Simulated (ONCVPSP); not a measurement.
**Pseudopotential generation for curium (Cm): ONCV, LDA (Perdew-Wang 92), scalar-relativistic.**

ONCVPSP 4.0.1 input, shortened (lines: element, Z, core and valence counts, functional; n l f; lmax; l rc ep ncon nbas qcut; lloc lpopt rc5 dvloc0; l nproj debl; icmod fcfact rcfact), LDA (Perdew-Wang 92), scalar-relativistic:

```
  Cm 96.00   13    5  -001012      upf
    1    0    2.00
    2    0    2.00
    2    1    6.00
    3    0    2.00
    3    1    6.00
    3    2   10.00
    4    0    2.00
    4    1    6.00
    4    2   10.00
    4    3   14.00
    5    0    2.00
    5    1    6.00
    5    2   10.00
    5    3    7.00
    6    0    2.00
    6    1    6.00
    6    2    1.00
    7    0    2.00
    3
    0    2.10    0.00    4    9    5.90
    1    1.75    0.00    4    7    4.50
    2    2.90    0.00    3    6    3.70
    3    1.50    0.00    5   10   12.70
    4    4    1.45    0.00
    0    2    2.70
    1    2    3.00
    2    3    1.90
    3    2    3.80
    3    4.25    2.02
```

* Cutoffs needed: 58 Ha and 66 Ha (the cutoffs (Ha) at which the residual kinetic energy of the hardest occupied pseudo-wave falls to 1 and 0.1 mHa per electron)
* Ghost test: no bound ghost flagged; GHOST(+) flagged for s at 97.1 eV
* Configuration tests: 2 of 4 tests not solved or not reliable
* rms error of d²Exc/dni dnj: 4.67 mHa without and 3.33 mHa with the model core

Cost: the ONCVPSP run behind this took 5.8 s of wall time on one thread (processor not recorded).
